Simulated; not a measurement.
Task: Spin polarisation of the 3p4 shell in Cl+. Start: [Ne] 3s2 3p(up 2, down 2); electrons of 3p are moved from spin down to spin up, other shells keep equal spins. Method: non-relativistic Kohn-Sham, PBE, spin-polarised, spherical densities, point nucleus; computed with a radial shooting solver on a logarithmic mesh with Libxc functionals. Estimate the energy gained and the exchange splitting at a moment of 2 Bohr magnetons.

Result: At moment 2 the spin-polarisation energy is -1.046 eV and the 3p exchange splitting 2.109 eV, that is 1.054 eV per Bohr magneton; E = -I m^2/4 would give I = 1.046 eV.

Time and hardware: two timed runs behind this took 0.1 s of wall time each, on one thread (processor not recorded).
